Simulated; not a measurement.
Reactions of `CC(O)CO`.

Gas-phase electronic energies from the program, PBE0-D4/def2-TZVP geometries. CBS: MP2 limit from def2 TZ/QZ plus the TZ coupled-cluster correction, frozen cores. This one scheme is used for every species, atoms too. Open shells (•) are unrestricted, without spin–orbit coupling. Spin–orbit coupling would lower the free atoms: a little for C, O. def2 core potentials past Kr. Bonds to Te are less sure, by a few kJ/mol each and by 10 to 20 or more in all where they break to atoms, as the def2 sets lack core-valence functions. Each species was taken in one conformer, which may not be the lowest.

| reaction | MP2/CBS(def2) (eV) |
| --- | --- |
| `CC(O)CO` → `[CH2]` (triplet) + `OCCO` | 4.85 |
| `CC(O)CO` + H₂ → `CCCO` + H₂O | -0.89 |
| `CC(O)CO` + `C#CO` → `C#COC(C)O` + CH₃OH | 0.25 |
| `CC(O)CO` → 3 C• + 8 H• + 2 O• | 53.27 |
| `CC(O)CO` + H₂Te → `OC[TeH]` + `CCO` | 0.21 |
| `CC(O)CO` + `CB(O)S` → `CB(O)SCO` + `CCO` | 0.33 |
| `CC(O)CO` + `N[SiH3]` → `CC(O)N[SiH3]` + CH₃OH | 0.31 |
| `CC(O)CO` + H₂O → `OCC(O)O` + CH₄ | 0.08 |
| `CC(O)CO` → `COCOC` | 0.90 |
| `CC(O)CO` + `CC` → `CCC(C)CO` + H₂O | -0.39 |

(1) Give the CCSD(T)/CBS values in the same order. (Best estimate.)

Largest T1 diagnostic: 0.013, for `C#CO`.

Results:

(1) The calculation gave: 4.71, -0.87, 0.23, 52.43, 0.25, 0.34, 0.30, 0.03, 0.83, -0.32 eV.

Wall-clock times of runs on species here (2 to 18 atoms): PBE0-D4/def2-TZVP relaxation (21 runs), 0.15 to 55 s each on 2 to 4 threads, plus one NVIDIA H100 GPU for 2 of the runs; PBE0-D4/def2-TZVP vibrational analysis (16 runs), 0.15 s to 6.3 min each on 2 to 4 threads. They ran on various AMD EPYC and Arm Neoverse processors (where recorded). Some hosts and some GPUs were shared, and the program was a development build.
